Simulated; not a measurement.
Results of a calculation; reference values are marked as such.
Mean orbital radii <r> (bohr) of neutral hassium, [Rn] 5f14 6d6 7s2, at several levels of relativity; Dirac values are averaged over j with weights 2j + 1. Spin-unpolarised spherical Kohn-Sham, PBE, point nucleus unless stated (finite: rms radius 5.9666 fm), a radial shooting solver on a logarithmic mesh with Libxc functionals. A level marked "c x" has the speed of light scaled by that factor and shares open shells by 2j + 1; other Dirac levels either fill j = l - 1/2 first or share by 2j + 1.

shell,non-rel.,scalar-rel.,"scalar-rel., finite nucleus","Dirac, 2j+1 shares, finite nucleus","change of magnitude, last against first (%)"
4p,0.2941,0.2720,0.2720,0.2683,-8.79
4d,0.2857,0.2808,0.2808,0.2810,-1.65
4f,0.2646,0.2679,0.2679,0.2685,+1.49
5s,0.5868,0.4860,0.4875,0.4883,-16.78
5p,0.6026,0.5602,0.5601,0.5543,-8.01
5d,0.6419,0.6369,0.6368,0.6384,-0.54
6s,1.270,1.021,1.025,1.029,-19.02
5f,0.7624,0.8016,0.8013,0.8053,+5.62
6p,1.396,1.294,1.294,1.281,-8.23
6d,1.946,2.092,2.090,2.101,+8.00
7s,3.648,2.770,2.784,2.787,-23.59
7p (empty),5.030,4.951,4.939,-,-

Cost: 4 timed runs behind this needed 0.16 to 0.23 s of wall time each, on one thread (processor not recorded).
